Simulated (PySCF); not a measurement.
# Mayer bond orders and bond lengths

C₅H₄F₅P.
Numbering: `[CH:1]#[C:2][P:3]([CH3:4])[C:5]([F:6])([F:7])[C:8]([F:9])([F:10])[F:11]` (hydrogens: H12 on C1; H13, H14, H15 on C4)

Structure used (GFN2-xTB), in Å, numbered top down from 1:
```
atom  x, y, z in Å
C1    -1.543   -2.219    0.530
C2    -1.110   -1.244   -0.024
P3    -0.503    0.114   -0.970
C4    -1.631    1.424   -0.326
C5     0.927    0.513    0.223
F6     0.561    0.537    1.527
F7     1.383    1.760   -0.062
C8     2.083   -0.475    0.036
F9     1.753   -1.692    0.473
F10    3.200   -0.113    0.661
F11    2.364   -0.586   -1.268
H12   -1.913   -3.052    1.054
H13   -1.712    1.374    0.760
H14   -2.611    1.268   -0.773
H15   -1.253    2.399   -0.633
```

Bond orders from the PBE0/pcSseg-1 density (PySCF). The structure is a single GFN2-xTB conformer in the gas phase; no vibrational or solvent corrections.

Question: Where do the orders between heavy atoms depart from those drawn in the SMILES?

Answer: The largest departure is 0.389, at C1–C2 (drawn triple, 2.611). Drawn single, order below 0.88: C2–P3 (0.816) and P3–C5 (0.864). Drawn double or triple, more than 0.30 short of the drawn order: C1–C2 (2.611).

Question: Set the Mayer orders of the bonds between heavy atoms beside their lengths.

Answer: 
| bond | drawn as | length (Å) | Mayer order |
| --- | --- | --- | --- |
| C1–C2 | triple | 1.202 | 2.611 |
| C2–P3 | single | 1.763 | 0.816 |
| P3–C4 | single | 1.845 | 0.998 |
| P3–C5 | single | 1.905 | 0.864 |
| C5–F6 | single | 1.355 | 0.936 |
| C5–F7 | single | 1.358 | 0.918 |
| C5–C8 | single | 1.532 | 0.883 |
| C8–F9 | single | 1.334 | 1.018 |
| C8–F10 | single | 1.331 | 1.028 |
| C8–F11 | single | 1.338 | 1.000 |

By pair of heavy elements: C–C: lowest C5–C8 (0.883, 1.532 Å), highest C1–C2 (2.611, 1.202 Å). C–P: lowest C2–P3 (0.816, 1.763 Å), highest P3–C4 (0.998, 1.845 Å); in 2 of the 3 pairs the longer bond (by over 0.003 Å) has the higher order (by 0.02 or more). C–F: lowest C5–F7 (0.918, 1.358 Å), highest C8–F10 (1.028, 1.331 Å).

Question: And the bonds to hydrogen?

Answer: C–H: 0.94 to 1.12 (4 bonds).

Question: Sum the orders of all bonds at each heavy atom with more than one neighbour and set the sums beside the valence in the SMILES.

Answer: C1 3.734 (drawn 4), C2 3.427 (drawn 4), P3 2.678 (drawn 3), C4 3.828 (drawn 4), C5 3.601 (drawn 4), C8 3.929 (drawn 4). Orders between atoms that aren't bonded are not in these sums.

Mayer orders depend on the basis set.

The run behind these numbers computed NMR shieldings as well. Cost: about 90 s of CPU time on one thread; the machine was shared, so the figure is rough.
